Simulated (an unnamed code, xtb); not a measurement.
Stretching the B1–I3 bond in BHI2 (SMILES IBI) (multiplicity 1 held, fragments rigid). Energies count from the point at 2.114 Å.
Geometry at that point (charge 0, multiplicity 1):
```json
[
 {"atom": "B", "x (Å)": "-0.7042", "y (Å)": "-0.4270", "z (Å)": "-0.4638"},
 {"atom": "H", "x (Å)": "-1.5832", "y (Å)": "-0.9600", "z (Å)": "-1.0428"},
 {"atom": "I", "x (Å)": "-0.4043", "y (Å)": "1.6431", "z (Å)": "-0.7670"},
 {"atom": "I", "x (Å)": "0.5006", "y (Å)": "-1.5847", "z (Å)": "0.8305"}
]
```

R- and RO- levels are restricted; in cc, def2 and unpolarised 6-31G sets they are followed outwards from rest. U- levels take the lowest unrestricted solution at each point, which mixes spins at long bonds. Levels need not reach the same state.

Frozen-core correlation. Filled d and f shells under p-block atoms count as core.

The values were computed with the unnamed code; xtb for the GFN methods. Values without a source in brackets are computed. In def2 rows elements past Kr take small-core potentials, without spin–orbit coupling. The GFN methods have no spin term and hold the electronic entropy of 300 K.

### Question
One of these levels gives 100.99 kcal/mol for the energy at R = 6.763 Å. Which one is it?
A) U-HF/def2-SVP
B) R-CCSD/def2-SVP
C) U-SCS-MP2/def2-SVP
D) GFN2-xTB

### Answer
B, R-CCSD/def2-SVP. The others give 92.89 (GFN2-xTB), 59.84 (U-HF/def2-SVP), 84.52 (U-SCS-MP2/def2-SVP). With the bond broken this far, CCSD on a closed-shell reference ends too high: its 100.99 kcal/mol reflects a failure of the method and is not the bond's true energy.

Doubts at one or more of the structures used: a spin-contaminated determinant (U-HF/def2-SVP, U-SCS-MP2/def2-SVP); other coupled-cluster roots lie near (R-CCSD/def2-SVP); T1 above 0.05 (R-CCSD/def2-SVP); a restricted determinant that unrestricted orbitals would lower (R-CCSD/def2-SVP).
